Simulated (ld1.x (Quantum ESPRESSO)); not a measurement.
**Pseudopotential generation for Tm (Z = 69): TM, PBE, scalar-relativistic.**

```
Element                 : Tm (Z = 69)
Generator               : ld1.x (Quantum ESPRESSO) 7.5
Type                    : norm-conserving Troullier–Martins (Kleinman–Bylander form)
Functional              : PBE
Relativity              : scalar-relativistic
Frozen core             : [Kr] 4d10
Valence charge          : 23
Reference configuration : 4f13 5s2 5p6 5d0.5 6s1.5 6p0
Partial waves           : 5s (bound): rc 1.20 bohr; 5p (bound): rc 2.50 bohr; 5d (bound): rc 2.10 bohr; 4f (bound): rc 1.10 bohr
Local potential         : all-electron potential smoothed inside 1.05 bohr (lloc = -1)
Core correction         : a·sin(br)/r model core inside 1.05 bohr
```

Occupied shells without a wave of their own: 6s. They enter only through the test configuration that unscreens the potential, and ld1.x also counts them in the model core charge.

All-electron outer shells of the reference configuration (PBE, scalar-relativistic, ld1.x):

| shell | level (eV) | outermost node (bohr) | outermost maximum (bohr) |
| --- | --- | --- | --- |
| 4p | -326.09 | 0.26 | 0.49 |
| 4d | -171.39 | 0.24 | 0.50 |
| 5s | -53.11 | 0.59 | 1.10 |
| 5p | -26.66 | 0.63 | 1.26 |
| 6s | -3.85 | 1.49 | 3.33 |
| 4f | -2.86 | – | 0.50 |
| 6p | -1.16 | 1.85 | 4.79 |
| 5d | -0.74 | 0.72 | 2.15 |

Q: Is a potential produced?

A: No. ld1.x (Quantum ESPRESSO) 7.5 stopped with "run_pseudo: Errors in PS-KS equation": the pseudo-atom solver did not find the valence states with the expected number of nodes, which is the usual sign of a ghost state. Before that it printed "Warning: n=2, l=0 expected 1 nodes, found 2".

The run behind this lasted 1.6 s of wall time on one thread (processor not recorded).
